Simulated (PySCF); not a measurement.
Species: C₃H₁₂PSi₂ (doublet state).
Cartesian coordinates in Å at the GFN2-xTB level; atoms count from 1:
```
atom  x, y, z in Å
C1    -2.9899   -0.4186    0.7796
C2    -1.8274   -0.0330   -0.0298
C3    -0.5684   -0.7889    0.4563
Si4    0.9806   -0.3727   -0.5862
Si5    1.4407    1.9168   -0.5617
P6     2.5863   -1.7356    0.2176
H7    -3.1419    0.0198    1.7475
H8    -3.5515   -1.2996    0.5346
H9    -1.6320    1.0400    0.0521
H10   -1.9880   -0.2772   -1.0818
H11   -0.3966   -0.5423    1.5067
H12   -0.7641   -1.8628    0.4191
H13    0.7451   -0.8972   -1.9483
H14    1.4144    2.4645    0.7998
H15    0.4669    2.6802   -1.3452
H16    2.7668    2.2206   -1.1073
H17    2.8448   -0.9792    1.3458
H18    3.6053   -1.1286   -0.4905
```

The hyperfine couplings belong to this conformer and change with its torsions.

Identity: `P[Si@@H](CC[CH2])[SiH3]` [radical].

Method used: PySCF, UKS B3LYP, pcH-1 on C H P Si, non-relativistic, mean-field spin-orbit, GIAO. One conformer (not necessarily the lowest) at the GFN2-xTB geometry, without solvent, vibrations or thermal averaging. A GFN2-xTB geometry isn't a minimum of the functional, and hyperfine couplings can be far from their values at a DFT geometry. No stability test was run, so a lower SCF solution isn't excluded.

Principal values of hyperfine tensors in MHz (contact, dipolar and spin–orbit terms together), for some of the nuclei:

| atom | isotope | A1 | A2 | A3 |
| --- | --- | --- | --- | --- |
| C1 | 13C | 18.25 | 18.98 | 259.75 |
| C3 | 13C | 86.98 | 87.06 | 106.66 |
| H8 | 1H | -99.71 | -61.15 | -21.61 |
| H7 | 1H | -99.22 | -60.81 | -21.20 |
| H9 | 1H | 29.69 | 30.55 | 44.44 |
| C2 | 13C | -32.88 | -30.57 | -27.92 |
| H10 | 1H | 21.10 | 22.08 | 35.88 |
| P6 | 31P | 9.02 | 9.58 | 12.18 |

**Question.** Split each tensor into its isotropic and traceless parts, and turn a_iso into mT with g = 2.0026.

**Answer.** a_iso is a third of the trace, T = A − a_iso, and a(mT) = a(MHz)/(g × 13.996). The tensors hold a spin–orbit part: the run splits a_iso into a_FC + a_SO, and T includes its anisotropic share.

| atom | a_iso (MHz) | a_FC | a_SO | a_iso (mT) | T1 | T2 | T3 |
| --- | --- | --- | --- | --- | --- | --- | --- |
| C1 | 98.99 | 99.09 | -0.10 | 3.532 | -80.74 | -80.01 | 160.76 |
| C3 | 93.57 | 93.58 | -0.01 | 3.338 | -6.59 | -6.51 | 13.09 |
| H8 | -60.82 | -60.84 | 0.01 | -2.170 | -38.89 | -0.33 | 39.21 |
| H7 | -60.41 | -60.42 | 0.01 | -2.155 | -38.81 | -0.40 | 39.21 |
| H9 | 34.90 | 34.89 | 0.00 | 1.245 | -5.20 | -4.34 | 9.54 |
| C2 | -30.46 | -30.47 | 0.01 | -1.087 | -2.43 | -0.11 | 2.54 |
| H10 | 26.35 | 26.35 | 0.00 | 0.940 | -5.25 | -4.28 | 9.53 |
| P6 | 10.26 | 10.27 | -0.01 | 0.366 | -1.24 | -0.68 | 1.92 |

**Question.** What spin density at the nucleus of H9 lies behind its contact coupling (g_N = 5.58569)?

**Answer.** a_FC = 800.24 MHz bohr³ × g_N × ρ(0)/(2S). With a_FC = 34.89 MHz and 2S = 1, ρ(0) = 0.007807 bohr⁻³. In magnitude that is 2.5 % of the 1/π = 0.318 of a free hydrogen atom.

**Question.** Si4 (29Si, g_N = -1.11058) isn't in the table. Its spin density at the nucleus is 0.0175 bohr⁻³. What is its contact coupling?

**Answer.** By the same relation, a_FC = -15.55 MHz. Its full tensor has the principal values -21.49, -12.55, -12.51 MHz.

**Question.** Name the largest traceless tensor T of the table and describe it.

**Answer.** C1: -80.7, -80.0, 160.8 MHz, axial, in the ratio −1:−1:+2, the form that spin in one p orbital centred on that nucleus gives.

**Question.** What first-order splitting does H8 cause when the field lies along A1, A2 or A3 of its tensor (g taken as isotropic, no quadrupole term)?

**Answer.** 2 lines (I = 1/2), spaced by |A_i|/(g × 13.996): 3.56, 2.18, 0.77 mT along the axes of A1, A2 and A3.

Run time: the PySCF run behind this (18 atoms in its input) took 96 s (wall time) on one thread of Arm Neoverse V2, with a peak memory of 1 GiB. The host was shared, so the time is rough.
